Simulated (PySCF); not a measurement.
One of the candidates below gave these computed data.

All candidates are C5H6O2.

- Polarisability: 72.4 au [CAM-B3LYP/def2-SVPD]
- UV, first state: lowest singlet excitation: 5.16 eV (240 nm, f = 0.000) [TDDFT CAM-B3LYP/def2-SVPD]
- Dipole: 1.51 D [CAM-B3LYP/def2-SVPD]
- Rotational structure: rotational constants A, B, C: 9.842, 1.358, 1.213 GHz [PBE0-D3(BJ)/def2-SVP]
- UV, strongest line: among the 6 lowest singlet transitions: S6 at 7.51 eV (165 nm, f = 0.514) [TDDFT CAM-B3LYP/def2-SVPD]

The electronic properties come from PySCF, for the isolated species, density fitting. Levels stand in brackets. Geometry: PBE0-D3(BJ)/def2-SVP, one conformer, isolated molecule.

**Question.** Which candidate is it?
A. `COc1ccco1`
B. `COc1ccoc1`
C. `C=C=CC(=O)OC`

**Answer.** C. It is `C=C=CC(=O)OC`. Numbering: `[CH2:1]=[C:2]=[CH:3][C:4](=[O:5])[O:6][CH3:7]`. Its formula, C5H6O2, gives 3 degrees of unsaturation: 0 rings and 3 π bonds in the structure found. The optimised geometry has point group Cs and is an asymmetric top.

The others, at the same levels:
- `COc1ccco1` fails: its computed lowest singlet excitation is 5.70 eV (217 nm, f = 0.001) (against 5.16 eV), static isotropic polarisability is 65.0 au (against 72.4 au) and rotational constant A is 7.573 GHz (against 9.842 GHz).
- `COc1ccoc1` fails: its computed lowest singlet excitation is 6.02 eV (206 nm, f = 0.109) (against 5.16 eV), static isotropic polarisability is 64.0 au (against 72.4 au) and rotational constant A is 7.630 GHz (against 9.842 GHz).

Each candidate is one conformer, not necessarily the lowest. The conformers computed, where there is a choice (atom-mapped SMILES and torsion angles):
- `[CH2:1]=[C:2]=[CH:3][C:4](=[O:5])[O:6][CH3:7]`: C2–C3–C4–O5 0°, C3–C4–O6–C7 180°
- `[CH3:1][O:2][c:3]1[cH:4][cH:5][cH:6][o:7]1`: C1–O2–C3–C4 180°
- `[CH3:1][O:2][c:3]1[cH:4][cH:5][o:6][cH:7]1`: C1–O2–C3–C4 180°

Wall time of the runs with 13 atoms in the input: PBE0-D3(BJ)/def2-SVP geometry optimisation (3 runs), 30 to 86 s each; TDDFT CAM-B3LYP/def2-SVPD (3 runs), 64 s to 2.9 min each. They ran on one thread (processor not recorded). The times give a sense of scale, and aren't a controlled comparison.
